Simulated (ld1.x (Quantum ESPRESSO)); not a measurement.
Building the TM potential for fermium (PBE, scalar-relativistic).

```
Element                 : Fm
Generator               : ld1.x (Quantum ESPRESSO) 7.5
Type                    : norm-conserving Troullier–Martins (Kleinman–Bylander form)
Functional              : PBE
Relativity              : scalar-relativistic
Frozen core             : [Xe] 4f14 5d10
Valence charge          : 22
Reference configuration : 5f12 6s2 6p6 6d0 7s1.75 7p0.25
Partial waves           : 6s (bound): rc 2.15 bohr; 6p (bound): rc 2.65 bohr; 5f (bound): rc 0.90 bohr; 6d (bound, empty): rc 4.00 bohr
Local potential         : the d channel
Core correction         : none
```

Occupied shells without a wave of their own: 7p, 7s. They enter only through the test configuration that unscreens the potential.

All-electron outer shells of the reference configuration (PBE, scalar-relativistic, ld1.x):

```csv
shell,level (eV),outermost node (bohr),outermost maximum (bohr)
5p,-282.61,0.36,0.61
5d,-137.00,0.37,0.68
6s,-60.59,0.66,1.14
6p,-25.42,0.76,1.39
5f,-5.49,0.37,0.82
7s,-4.37,1.50,3.18
7p,-1.07,1.99,4.99
6d,-0.84,0.91,2.39
```

Task: Is a potential produced?

Result: No. ld1.x (Quantum ESPRESSO) 7.5 stopped with "run_pseudo: Errors in PS-KS equation": the pseudo-atom solver did not find the valence states with the expected number of nodes, which is the usual sign of a ghost state. Before that it printed "Warning: n=4, l=3 expected 0 nodes, found 1".

Run time: the calculation behind this lasted 1.1 s of wall time on one thread (processor not recorded).
